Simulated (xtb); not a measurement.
Someone meant to run GFN2-xTB (xtb 6.7.1) on C$_{3}$H$_{5}$O$_{2}$ (SMILES CCO[C]=O), doublet, geometry from GFN2-xTB, atoms displaced at random by about 0.06 Å a coordinate.

The xtb input:
```
$ xtb mol.xyz --gfn 2 --chrg 0 --uhf 1 --opt --iterations 3 --json

# file mol.xyz
10

C     -1.82475716    -0.09872933     0.12686823
C     -0.51829345    -0.72698110     0.71691792
O      0.60691244     0.29761593     0.82389861
C      1.20743144     0.63449413    -0.16403484
O      1.08979685     0.47871964    -1.35612683
H     -1.59172675     0.26247210    -0.90530300
H     -2.09328795     0.62255214     0.64226764
H     -2.60830165    -0.93752163     0.07590734
H     -0.69254361    -1.19139531     1.58410816
H     -0.20789538    -1.75342199    -0.00149134
```

The log (banner, timings and long lists left out):

```
          :  Broyden damping             0.4000000          :
          :  net charge                          0          :
          :  unpaired electrons                  1          :
          ...................................................

 iter      E             dE          RMSdq      gap      omega  full diag
   1    -17.1486905 -0.171487E+02  0.438E+00    2.97       0.0  T
   2    -17.1743533 -0.256628E-01  0.240E+00    2.83       1.0  T
   3    -17.1752864 -0.933104E-03  0.133E+00    2.87       1.0  T

   *** convergence criteria cannot be satisfied within 3 iterations ***

         #    Occupation            Energy/Eh            Energy/eV
      -------------------------------------------------------------
         1        2.0000           -0.7624904             -20.7484
       ...           ...                  ...                  ...
         9        2.0000           -0.5222769             -14.2119
        10        2.0000           -0.5142727             -13.9941
        11        2.0000           -0.5013049             -13.6412
        12        2.0000           -0.4884130             -13.2904
        13        2.0000           -0.4694510             -12.7744
ERROR STOP

Error termination. Backtrace:
        14        2.0000           -0.4605649             -12.5326
        15        1.0000           -0.3086878              -8.3998 (HOMO)
        16                         -0.2032070              -5.5295 (LUMO)
        17                         -0.0850424              -2.3141
        18                         -0.0475297              -1.2934
        19                          0.0521144               1.4181
        20                          0.0889777               2.4212
       ...                                ...                  ...
        25                          0.8019909              21.8233
      -------------------------------------------------------------
                  HL-Gap            0.1054808 Eh            2.8703 eV
             Fermi-level           -0.3202869 Eh           -8.7154 eV

########################################################################
[ERROR] Program stopped due to fatal error
-3- Single point calculation terminated
-2- xtb_calculator_singlepoint: Electronic structure method terminated
-1- scf: Self consistent charge iterator did not converge
########################################################################

abnormal termination of xtb
```

Why isn't this the intended calculation, and what should change?

--iterations 3 is too few SCF cycles. The run doesn't converge: `-1- scf: Self consistent charge iterator did not converge`. Mend: leave the default.
```diff
-$ xtb mol.xyz --gfn 2 --chrg 0 --uhf 1 --opt --iterations 3 --json
+$ xtb mol.xyz --gfn 2 --chrg 0 --uhf 1 --opt --json
```
The mended run converges to -17.02761 Eh.
